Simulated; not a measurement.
The numbers below are computed, except where a source is named.
All-electron atom: the curium ion Cm3+ in [Xe] 4f14 5d10 5f7 6s1 6p6 7p1 (not the ground configuration).

Code: a radial shooting solver on a logarithmic mesh with Libxc functionals. Model: Dirac Kohn-Sham, PBE, spin-unpolarised, spherical densities, point nucleus; open shells fill j = l - 1/2 first.

Energy parts (eV):
total: -853425.08
kinetic: 1074824.25
electron-nucleus: -2227225.79
Hartree: 313059.50
exchange-correlation: -14083.05

Orbitals (lengths in bohr, moments of r in powers of bohr; r(max) is where P^2 peaks):
orbital  occ.  eigenvalue (eV)   <1/r>    r(max)  small-component weight
1s1/2       2        -128673.8   133.4  0.007484                1.41e-01
2s1/2       2        -24452.75   34.02   0.04538                3.36e-02
2p1/2       2        -23601.49   33.86   0.03200                3.37e-02
2p3/2       4        -18856.79   23.94   0.04148                2.79e-02
3s1/2       2        -6281.289   12.30    0.1284                1.16e-02
3p1/2       2        -5896.302   12.17    0.1186                1.15e-02
3p3/2       4        -4790.657   9.546    0.1373                9.84e-03
3d3/2       4        -4195.486   9.450    0.1053                9.74e-03
3d5/2       6        -3977.033   8.946    0.1102                9.33e-03
4s1/2       2        -1665.181   5.272    0.2853                4.28e-03
4p1/2       2        -1489.921   5.152    0.2809                4.17e-03
4p3/2       4        -1195.473   4.251    0.3167                3.52e-03
4d3/2       4        -920.9669   4.075    0.3038                3.30e-03
4d5/2       6        -867.6903   3.898    0.3139                3.15e-03
4f5/2       6        -506.2598   3.647    0.2643                2.81e-03
4f7/2       8        -491.8770   3.580    0.2686                2.75e-03
5s1/2       2        -402.7638   2.368    0.5861                1.43e-03
5p1/2       2        -332.6629   2.253    0.6007                1.33e-03
5p3/2       4        -259.4128   1.914    0.6733                1.10e-03
5d3/2       4        -157.4279   1.695    0.7192                8.93e-04
5d5/2       6        -146.4928   1.627    0.7424                8.42e-04
5f5/2       6         -37.3045   1.138    0.9064                4.41e-04
5f7/2       1         -35.8267   1.110    0.9237                4.23e-04
6s1/2       1         -85.5335   1.009     1.230                3.62e-04
6p1/2       2         -64.3397  0.9044     1.330                2.97e-04
6p3/2       4         -51.5478  0.7684     1.517                2.27e-04
6d3/2       0         -27.2144  0.5655     1.927                1.25e-04
6d5/2       0         -26.0598  0.5428     2.003                1.16e-04
7s1/2       0         -25.6642  0.4262     2.780                7.87e-05
7p1/2       1         -20.3795  0.3704     3.180                6.11e-05
7p3/2       0         -18.0647  0.3307     3.579                5.12e-05

The highest occupied level is 7p1/2 at -20.380 eV. The configuration is held as typed, so some empty levels lie below it. The density falls to 0.001 e/bohr^3 at r = 4.33 bohr. Summed over all electrons, <r^2> = 59.57 bohr^2, which gives a Langevin (diamagnetic) susceptibility term of -47.2 x 10^-6 cm^3/mol.

The calculation behind this took 0.32 s (wall time) on one thread (processor not recorded).
